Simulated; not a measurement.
Results of a calculation; reference values are marked as such.
Hs+, configuration [Rn] 5f13 6d6 7s2 (not the ground configuration). Level of theory: scalar-relativistic Kohn-Sham, PBE, spin-unpolarised, spherical densities, finite nucleus; Fermi nuclear charge, rms radius 5.97 fm (estimated from 0.836 A^(1/3) + 0.57 fm) (a radial shooting solver on a logarithmic mesh with Libxc functionals).

Normalised radial functions P(r) = r R(r), r in bohr:

```
   r/bohr * 6s, o 7s, + 6d (the largest magnitude, 1.14, reaches the edge; | marks zero, & curves that meet)
0.0008689                             +o *
 0.001178                             +o *
 0.001609                             +o  *
 0.002198                             +o  *
 0.003003                             + o *
 0.004069                             + o *
 0.005559                             +o  *
 0.007595                             +o*
  0.01038                             &*
  0.01406                           *o+
  0.01921                        *  o |+
  0.02625                       *   o | +
  0.03585                        *  o |  +
  0.04859                             &   +
  0.06639                             | o  + *
  0.09069                             |  o+   *
   0.1239                             &
   0.1679                   *    +o   |
   0.2294                     * +  o  |
   0.3134                             +  o     *
   0.4282                             |    o  +       *
   0.5849                          *o |       +
   0.7927    *               o      + |
    1.083  *            +         o   |
     1.48          +    *             |        o
    2.021            +            *   |                o
    2.739                   +        *|               o
    3.742                        +    *        o
    5.113                            +*  o
    6.985                             &o
```

6s: eigenvalue -118.93 eV, 5 radial nodes at r = 0.0111, 0.0479, 0.125, 0.271, 0.567 bohr, <r> = 1.02 bohr, 90 % of the charge inside 1.43 bohr. 7s: eigenvalue -16.109 eV, 6 radial nodes at r = 0.0111, 0.0479, 0.124, 0.269, 0.549, 1.20 bohr, <r> = 2.56 bohr, 90 % of the charge inside 3.69 bohr. 6d: eigenvalue -15.307 eV, 3 radial nodes at r = 0.124, 0.319, 0.762 bohr, <r> = 1.89 bohr, 90 % of the charge inside 2.85 bohr.

Time and hardware: the run behind this needed 0.24 s of wall time on one thread (processor not recorded).
